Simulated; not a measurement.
`[CH3][Ge]([OH])([OH])[SiH3]` + `O[SiH](O)O` → `CO[SiH](O)O` + `[OH][GeH]([OH])[SiH3]`  (substitution at a C–Ge bond)

Program: an electronic-structure code. Geometries: PBE0-D4/def2-TZVP. ΔE: electronic, gas phase. CCSD(T)/CBS adds triple-zeta CCSD(T) − MP2 to the extrapolated MP2 energy (def2 sets, frozen cores). Functionals use def2-TZVPP. For Ge outer-core shells are correlated without core-valence functions, which leaves a few kJ/mol of doubt a bond. Scalar relativity is left out up to krypton. Each species was taken in one conformer, which may not be the lowest.

```
             level  ΔE (kJ/mol)
         r2SCAN-D4        103.2
           PBE0-D4        102.7
SCS-MP2/def2-QZVPP        107.3
      HF/CBS(def2)         88.9
```

Q: What does CCSD(T)/CBS give? (Best estimate.)

A: The calculation gave: +109.0 kJ/mol. The listed levels differ from it by -5.8, -6.3, -1.7, -20.1 kJ/mol.

Largest T1 diagnostic among the species: 0.013.

In def2-TZVPP, CCSD(T) changes the Hartree–Fock value by +16.4 kJ/mol (the triples alone add +1.0 kJ/mol) and MP2 changes it by +24.6 kJ/mol.

CCSD(T)/CBS has its own doubt, a few kJ/mol and more with outer-core shells, so smaller differences from it don't rank the levels.

Wall-clock times of runs on species here: PBE0-D4/def2-TZVP vibrational analysis (3 runs), 80 s to 2.6 min each. They ran on 2 to 4 threads of Intel Xeon Platinum 8488C (where recorded). Some shared hosts; development build.
